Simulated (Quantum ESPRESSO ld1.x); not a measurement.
The protactinium ion Pa31+, 60 electrons, occupied as [Kr] 4d10 4f14.

All-electron calculation, scalar-relativistic Kohn-Sham, LDA (Slater exchange, VWN5 correlation), spin-polarised, spherical densities, point nucleus. Program: ld1.x of Quantum ESPRESSO 7.5.

Energy parts (Ry):
part                       energy
total                  -53499.526
kinetic                 62815.383
electron-nucleus      -131246.772
Hartree                 15760.611
exchange-correlation     -828.747

Orbitals (lengths in bohr, moments of r in powers of bohr):
orbital  occ.  eigenvalue (Ry)      <r>
1s          2         -8371.46  0.01387
2s          2         -1613.04  0.05822
2p          6         -1356.00  0.05411
3s          2         -453.826   0.1501
3p          6         -382.239   0.1540
3d         10         -319.446   0.1399
4s          2         -161.073   0.3229
4p          6         -137.378   0.3458
4d         10         -113.356   0.3557
4f         14         -87.9163   0.3454
5s          0         -78.1465   0.6168
5p          0         -69.2898   0.6643

The highest occupied level is 4f at -1196.2 eV. For comparison, the ionisation energy in NIST's Atomic Spectra Database is 1150 eV (theoretical). In exact Kohn-Sham theory the highest level is minus the ionisation energy, but local and semilocal functionals leave it too shallow, through self-interaction and a potential that decays too fast; potentials with the right tail come closer. Summed over all electrons, <r^2> = 4.907 bohr^2, which gives a Langevin (diamagnetic) susceptibility term of -3.89 x 10^-6 cm^3/mol.

Beside tabulated values, note that scalar-relativistic runs lack spin-orbit coupling.

Cost: the run behind this needed 0.84 s of wall time on one thread (processor not recorded).
